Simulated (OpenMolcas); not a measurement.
## Pa4+ in a point-charge field

Pa4+ among 8 point charges of -1 e arranged as a hexagonal bipyramid (D6h), 3.05 Å from the ion, with the axial distance 2.684 Å.
```
   3.0500    0.0000    0.0000  -1.00
   1.5250    2.6414    0.0000  -1.00
  -1.5250    2.6414    0.0000  -1.00
  -3.0500    0.0000    0.0000  -1.00
  -1.5250   -2.6414    0.0000  -1.00
   1.5250   -2.6414    0.0000  -1.00
   0.0000    0.0000    2.6840  -1.00
   0.0000    0.0000   -2.6840  -1.00
```

```json
{
 "Program": "OpenMolcas 26.06",
 "Method": "SS-CASPT2, IPEA 0.25 Eh, imaginary shift 0.1 Eh (closed shells correlated: 6s 6p)",
 "Basis": "ANO-RCC-VDZP [8s7p5d3f1g]",
 "Scalar Hamiltonian": "DKH2, point nucleus",
 "Active space": "1 electron in 7 orbitals (5f)",
 "State averaging": "2S+1 = 2 odd, 7 roots",
 "Spin-orbit coupling": "state interaction with AMFI integrals over the reference wave functions"
}
```

The lowest spin-free states, above the lowest:

```json
{"State": "2S+1 = 2", "Degeneracy": "2", "E (cm-1)": "0", "Free-ion L (%)": "F (100)"}
{"State": "2S+1 = 2", "Degeneracy": "2", "E (cm-1)": "220", "Free-ion L (%)": "F (100)"}
{"State": "2S+1 = 2", "Degeneracy": "1", "E (cm-1)": "590", "Free-ion L (%)": "F (100)"}
{"State": "2S+1 = 2", "Degeneracy": "1", "E (cm-1)": "740", "Free-ion L (%)": "F (100)"}
{"State": "2S+1 = 2", "Degeneracy": "1", "E (cm-1)": "780", "Free-ion L (%)": "F (100)"}
```

The lowest levels with spin-orbit coupling:

```
E (cm-1)  Degeneracy  2S+1     J   |mJ| (%)               g
       0           2     2  2.50  3/2 (100)  0.00 0.00 2.54
     370           2     2  2.50  1/2 (100)  0.77 2.60 2.60
     480           2     2  2.50  5/2 (100)  0.02 0.02 4.34
    6420           2     2  3.50  5/2 (100)  0.34 0.34 5.62
    6480           2     2  3.50  3/2 (100)  0.00 0.00 3.46
    6880           2     2  3.50  1/2 (100)  1.23 4.60 4.60
    7000           2     2  3.50  7/2 (100)  0.36 0.36 7.96
```

Powder χT (cm3 K/mol): 0.206 at 2 K, 0.223 at 10 K, 0.305 at 50 K, 0.407 at 100 K, 0.579 at 200 K, 0.678 at 300 K. The effective moment at 300 K is 2.828 √(χT) = 2.33 μB.

Hund's rules give f1 the level 2F5/2 with g = 0.857, so an isolated free-ion multiplet has χT = g² J(J+1) / 8 = 0.804 cm3 K/mol. The computed 0.678 at 300 K differs by -16 %, through the field's splitting, the mixing of terms and any other multiplet in reach.

Stevens parameters of the J = 5/2 multiplet, which is 477 cm-1 wide (cm-1, z along the main axis): B20 = 1.100e+01, B40 = 1.437e+00.

Point charges carry no covalency, so the field is a model and not that of real ligands. An unlabelled pair can be two single states that coincide in this model. No measured value stands beside these numbers.

A state without a sure symmetry label is named by its multiplicity alone.

The OpenMolcas run behind this took 1.2 s of wall time on one thread (processor not recorded). The command was `OMP_NUM_THREADS=1 MOLCAS_MEM=2252 MOLCAS_PROJECT=a pymolcas a.inp > a.log`.
